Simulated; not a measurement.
Reactions of `[NH2][GeH2][O]BF`.

Isolated molecules relaxed with PBE0-D4/def2-TZVP; ΔE leaves out vibrations. CCSD(T)/CBS adds triple-zeta CCSD(T) − MP2 to the extrapolated MP2 energy (def2 sets, frozen cores). This one scheme is used for every species. Functionals use def2-TZVPP. Elements past krypton have def2 core potentials. For Ge, Sn outer-core shells are correlated without core-valence functions, which leaves a few kJ/mol of doubt a bond. Scalar relativity is left out up to krypton. One conformer a species, not always the lowest.

| reaction | PBE0-D4 (kcal/mol) |
| --- | --- |
| `[NH2][GeH2][O]BF` + `C=N` → `C=[N][GeH2][NH2]` + `OBF` | 8.0 |
| `[NH2][GeH2][O]BF` + HCl → `[NH2][GeH2][Cl]` + `OBF` | -11.9 |
| `[NH2][GeH2][O]BF` + H₂O → `[NH2][GeH2][OH]` + `OBF` | 3.2 |
| `[NH2][GeH2][O]BF` + `[NH2][GeH2][OH]` → `[NH2][GeH2][O][GeH2][NH2]` + `OBF` | -3.9 |
| `[NH2][GeH2][O]BF` + `O[SiH2]S` → `O[SiH2]SBF` + `[NH2][GeH2][OH]` | 20.4 |
| `[NH2][GeH2][O]BF` + `N[CH2][SnH3]` → `FBN[CH2][SnH3]` + `[NH2][GeH2][OH]` | 4.5 |
| `[NH2][GeH2][O]BF` + dimethylamine → `CN(C)BF` + `[NH2][GeH2][OH]` | 3.7 |

Question: Give the CCSD(T)/CBS values in the same order. (Estimate.)

Answer: the program gave: 8.8, -9.7, 4.0, -3.9, 21.4, 5.2, 3.8 kcal/mol.

Largest T1 diagnostic: 0.013, for `O[SiH2]SBF`.

Wall-clock times of runs on species here (2 to 13 atoms): PBE0-D4/def2-TZVPP single point (15 runs), 0.2 to 9.5 s each on 2 to 4 threads, plus one NVIDIA H100 GPU for one of the runs; PBE0-D4/def2-TZVP vibrational analysis (12 runs), 0.8 s to 3.5 min each on 2 to 4 threads. They ran on various AMD EPYC, Arm Neoverse and Intel Xeon processors (where recorded). Some hosts and some GPUs were shared, and the program was a development build.
